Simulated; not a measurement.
Reactions of Cl2H5NSi2 (`Cl[SiH2]N[SiH2]Cl`).

Isolated molecules relaxed with PBE0-D4/def2-TZVP; ΔE leaves out vibrations. CBS: MP2 limit from def2 TZ/QZ plus the TZ coupled-cluster correction, frozen cores. This one scheme is used for every species, atoms too. For atomizations the MP2-based limit and the directly extrapolated one differ by several kJ/mol either way, and by 10 to 25 for some Ge, Se and Sn compounds, so smaller differences from it don't rank the levels. Open shells (•) are unrestricted, without spin–orbit coupling. Spin–orbit coupling would lower the free atoms: a little for Cl, Si. One conformer a species, not always the lowest.

Q: Order these by ΔE at CCSD(T)/CBS, lowest first. (Best estimate.)
A. `Cl[SiH2]N[SiH2]Cl` + H–F → `F[SiH2]N[SiH2]Cl` + HCl
B. `Cl[SiH2]N[SiH2]Cl` + `[CH3]`• → `Cl[SiH]N[SiH2]Cl`• + CH₄
C. `Cl[SiH2]N[SiH2]Cl` + CH₃OH → `CO[SiH2]N[SiH2]Cl` + HCl
D. `Cl[SiH2]N[SiH2]Cl` → `[SiH3]N[SiH](Cl)Cl`
E. `Cl[SiH2]N[SiH2]Cl` → 2 Cl• + 5 H• + N• + 2 Si•

A: B (-0.59 eV), A (-0.43 eV), C (-0.04 eV), D (+0.06 eV), E (+33.92 eV).

Largest T1 diagnostic: 0.012, for `Cl[SiH]N[SiH2]Cl`•.

Wall times of runs on species here: PBE0-D4/def2-TZVP relaxation (10 runs), 0.65 s to 2 min each. They ran on 2 to 4 threads of various AMD EPYC and Arm Neoverse processors (where recorded), plus one NVIDIA H100 GPU for 2 of the runs. Some shared hosts and GPUs; development build.
